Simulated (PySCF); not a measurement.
Molecule: `P[BH2-][AsH3+]`, AsBH₇P.

Molfile (atoms numbered from 1):
```
AsBH7P
     RDKit          3D

 10  9  0  0  0  0  0  0  0  0999 V2000
    1.6833    0.7676    0.6058 P   0  0  0  0  0  0  0  0  0  0  0  0
    0.4328   -0.6254   -0.0322 B   0  0  0  0  0  0  0  0  0  0  0  0
   -1.4272    0.0220    0.5575 As  0  0  0  0  0  4  0  0  0  0  0  0
    2.8691    0.0120    0.3654 H   0  0  0  0  0  0  0  0  0  0  0  0
    1.8018    1.5276   -0.5985 H   0  0  0  0  0  0  0  0  0  0  0  0
    0.3066   -0.8085   -1.2290 H   0  0  0  0  0  0  0  0  0  0  0  0
    0.5425   -1.6462    0.6278 H   0  0  0  0  0  0  0  0  0  0  0  0
   -2.6336   -0.8157    0.2073 H   0  0  0  0  0  0  0  0  0  0  0  0
   -1.9107    1.3654    0.0674 H   0  0  0  0  0  0  0  0  0  0  0  0
   -1.6548    0.2062    2.0362 H   0  0  0  0  0  0  0  0  0  0  0  0
  1  2  1  0
  2  3  1  0
  1  4  1  0
  1  5  1  0
  2  6  1  0
  2  7  1  0
  3  8  1  0
  3  9  1  0
  3 10  1  0
M  CHG  2   2  -1   3   1
M  END
```

Geometry PBE0-D3(BJ)/def2-SVP throughout; GIAO in PySCF, gas phase, one conformer, non-relativistic; equivalent atoms averaged; basis pcSseg-2.

Q: How do the absolute shieldings σ depend on the functional? (ppm; last column core-seconds on 1 thread of an Arm Neoverse V1, shared host)

A: 
```csv
functional,kind,P1,B2,As3,H8/H9/H10,H4/H5,H6/H7,core-s
HF,Hartree–Fock,570.2,145.8,1702.2,27.65,29.79,29.89,14
LDA,LDA,541.7,128.8,1568.1,26.39,28.61,28.21,26
PBE,GGA,541.3,129.7,1570.7,26.95,29.13,28.72,33
BLYP,GGA,514.0,124.1,1528.1,27.23,29.37,28.91,33
BP86,GGA,536.3,129.0,1559.2,26.99,29.20,28.77,32
OPBE,GGA,568.7,135.6,1597.2,26.92,29.19,28.82,32
KT2,GGA,563.1,133.8,1633.5,27.02,29.13,28.73,33
KT3,GGA,556.9,132.7,1608.5,27.26,29.40,29.00,31
B97-D,GGA,532.7,128.4,1543.1,27.17,29.38,28.95,30
B3LYP,global hybrid,529.1,129.5,1565.8,27.28,29.43,29.09,22
PBE0,global hybrid,557.3,135.6,1614.1,27.07,29.26,29.00,21
mPW1PW91,global hybrid,552.6,134.9,1603.5,27.12,29.33,29.05,21
WP04,global hybrid,495.3,121.2,1488.7,27.77,29.97,29.57,21
B97-2,global hybrid,552.8,134.6,1593.2,27.20,29.39,29.11,30
BHandHLYP,global hybrid,545.8,136.0,1619.8,27.39,29.54,29.38,20
CAM-B3LYP,range-separated hybrid,539.8,133.2,1586.0,27.24,29.41,29.17,30
wB97X-D,range-separated hybrid,554.5,136.9,1594.3,27.25,29.41,29.24,30
LC-wPBE,range-separated hybrid,567.3,140.3,1617.7,27.20,29.43,29.32,39
```

Q: Which nucleus moves most, in ppm?

A: As3 (arsenic bonded to B, 3 H): from 1488.7 ppm with WP04 to 1702.2 ppm with HF. The smallest spread is 1.35 ppm, at H4/H5.

Relativistic effects, spin–orbit coupling among them, are left out; they matter for As and for the light atoms bonded to it.
